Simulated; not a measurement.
The moscovium ion Mc1.5+, configuration [Rn] 5f14 6d10 7s2 7p(up 1.5, down 0) (fractional occupations, a model configuration).

All-electron calculation, scalar-relativistic Kohn-Sham, PBE, spin-polarised, spherical densities, point nucleus. Program: a radial shooting solver on a logarithmic mesh with Libxc functionals.

Energy parts (Ry):
| part | energy |
|---|---|
| total | -101314.4521 |
| kinetic | 141481.6434 |
| electron-nucleus | -276787.9212 |
| Hartree | 35435.3492 |
| exchange-correlation | -1443.5236 |

Orbitals (lengths in bohr, moments of r in powers of bohr; r(max) is where P^2 peaks):
| orbital | occ. | eigenvalue (Ry) | <r^2> | <r> | r(max) |
|---|---|---|---|---|---|
| 1s up | 1 | -15376.81 | 0.0001246 | 0.009176 | 0.004770 |
| 1s down | 1 | -15376.81 | 0.0001246 | 0.009176 | 0.004770 |
| 2s up | 1 | -3177.778 | 0.001810 | 0.03870 | 0.03209 |
| 2s down | 1 | -3177.777 | 0.001810 | 0.03870 | 0.03209 |
| 2p up | 3 | -2309.212 | 0.001989 | 0.04013 | 0.03070 |
| 2p down | 3 | -2309.212 | 0.001989 | 0.04013 | 0.03070 |
| 3s up | 1 | -857.4631 | 0.01192 | 0.1017 | 0.09381 |
| 3s down | 1 | -857.4625 | 0.01192 | 0.1017 | 0.09381 |
| 3p up | 3 | -627.3600 | 0.01491 | 0.1132 | 0.1042 |
| 3p down | 3 | -627.3594 | 0.01491 | 0.1132 | 0.1042 |
| 3d up | 5 | -501.2808 | 0.01282 | 0.1048 | 0.08666 |
| 3d down | 5 | -501.2803 | 0.01282 | 0.1048 | 0.08666 |
| 4s up | 1 | -249.2708 | 0.05328 | 0.2171 | 0.2086 |
| 4s down | 1 | -249.2700 | 0.05328 | 0.2171 | 0.2086 |
| 4p up | 3 | -175.2133 | 0.06978 | 0.2479 | 0.2377 |
| 4p down | 3 | -175.2125 | 0.06978 | 0.2479 | 0.2377 |
| 4d up | 5 | -127.3110 | 0.07542 | 0.2563 | 0.2408 |
| 4d down | 5 | -127.3102 | 0.07542 | 0.2563 | 0.2408 |
| 4f up | 7 | -83.86333 | 0.06768 | 0.2425 | 0.2024 |
| 4f down | 7 | -83.86256 | 0.06768 | 0.2425 | 0.2024 |
| 5s up | 1 | -67.43686 | 0.2036 | 0.4267 | 0.4146 |
| 5s down | 1 | -67.43538 | 0.2036 | 0.4267 | 0.4146 |
| 5p up | 3 | -42.71380 | 0.2810 | 0.5006 | 0.4820 |
| 5p down | 3 | -42.71248 | 0.2810 | 0.5006 | 0.4820 |
| 5d up | 5 | -25.08200 | 0.3578 | 0.5624 | 0.5291 |
| 5d down | 5 | -25.08029 | 0.3578 | 0.5624 | 0.5291 |
| 5f up | 7 | -9.07888 | 0.4977 | 0.6560 | 0.5769 |
| 5f down | 7 | -9.07648 | 0.4976 | 0.6560 | 0.5769 |
| 6s up | 1 | -14.05207 | 0.8149 | 0.8557 | 0.8116 |
| 6s down | 1 | -14.04811 | 0.8150 | 0.8558 | 0.8116 |
| 6p up | 3 | -7.16961 | 1.298 | 1.078 | 0.9945 |
| 6p down | 3 | -7.16598 | 1.296 | 1.077 | 0.9946 |
| 6d up | 5 | -2.46161 | 2.452 | 1.466 | 1.254 |
| 6d down | 5 | -2.44349 | 2.412 | 1.456 | 1.252 |
| 7s up | 1 | -2.24993 | 4.485 | 2.003 | 1.788 |
| 7s down | 1 | -2.19642 | 4.410 | 1.986 | 1.775 |
| 7p up | 1.5 | -1.07533 | 9.427 | 2.896 | 2.514 |
| 7p down | 0 | -0.99407 | 9.375 | 2.888 | 2.502 |

The highest occupied level is 7p up at -14.631 eV. Summed over all electrons, <r^2> = 71.89 bohr^2, which gives a Langevin (diamagnetic) susceptibility term of -56.9 x 10^-6 cm^3/mol. Spin moment in Bohr magnetons: 1.5. The density falls to 0.001 e/bohr^3 at r = 4.23 bohr.

Run time: the calculation behind this took 0.43 s on one thread (processor not recorded).
